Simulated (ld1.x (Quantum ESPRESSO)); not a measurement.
## astatine (At): one change to a TM potential, before and after

```
Element                 : At
Generator               : ld1.x (Quantum ESPRESSO) 7.5
Type                    : norm-conserving Troullier–Martins (Kleinman–Bylander form)
Functional              : LDA (PZ)
Relativity              : scalar-relativistic
Frozen core             : [Xe] 4f14 5d10
Valence charge          : 7
Reference configuration : 6s2 6p3 (charge +2)
Partial waves           : 6s (bound): rc 1.30 bohr; 6p (bound): rc 1.60 bohr
Local potential         : the p channel
Core correction         : Bessel-smoothed model core, default radius (core density twice the valence density)
```

All-electron outer shells of the reference configuration (LDA (PZ), scalar-relativistic, ld1.x):

```json
{"shell": "6s", "level (eV)": "-37.60", "outermost node (bohr)": "0.93", "outermost maximum (bohr)": "1.68"}
{"shell": "6p", "level (eV)": "-23.36", "outermost node (bohr)": "1.07", "outermost maximum (bohr)": "2.05"}
```

Change: wave 6s (bound): rc 1.30 bohr becomes 6s (bound): rc 1.92 bohr.

Cutoffs: the cutoffs (Ry, on a coarse ladder) from which the occupation-weighted sum of valence levels, in a spherical-Bessel basis at the reference potential, stays within 10 and 1 mRy of its value at 400 Ry; they do not see the model core or the augmentation charge, which bear on the density cutoff. Errors are all-electron minus pseudo energies relative to the spin-unpolarised reference configuration.

Q: What does the change do?

A: The potential gets softer (140 Ry and 230 Ry → 50 Ry and 160 Ry); both files keep a bound ghost (s); of the 9 tests that both files solve, the error grows in 1 and shrinks in 1 by more than 15 % and 0.3 meV (median size 15.9 → 16.9 meV). A larger radius leaves more room for a smooth pseudo-wave, so fewer plane waves are needed.

```tsv
quantity	base	changed
cutoff, loose	140 Ry	50 Ry
cutoff, tight	230 Ry	160 Ry
loose cutoff by channel (10 mRy a level)	s 120 Ry, p 45 Ry	s 30 Ry, p 45 Ry
bound ghosts	s	s
error for 6s2 6p5, meV [ΔE -29.65 eV]	+19	+20
error for 6s2 6p4, meV [ΔE -18.96 eV]	+8.2	+8.6
error for 6s2 6p2, meV [ΔE 27.95 eV]	-26	-26
error for 6s2 6p4.5, meV [ΔE -25.29 eV]	+13	+14
error for 6s1 6p6, meV [ΔE -16.67 eV]	-4.1	+17
error for 6s1 6p5, meV [ΔE -5.32 eV]	-16	+1.8
error for 6s2 6p5.3, meV [ΔE -31.38 eV]	+23	+25
error for 6s2 6p3 (spin-polarised), meV [ΔE -1.36 eV]	-12	-12
error for 6s2 6p5 (spin-polarised), meV [ΔE -29.76 eV]	+19	+21
```

 A true bound ghost makes a file unfit for plane-wave use even where its test errors are small: the radial tests pick states by their node count and pass the ghost by.

Cost: of two timed runs behind this, the shorter needed 1.5 s of wall time and the longer 1.6 s, on one thread (processor not recorded).
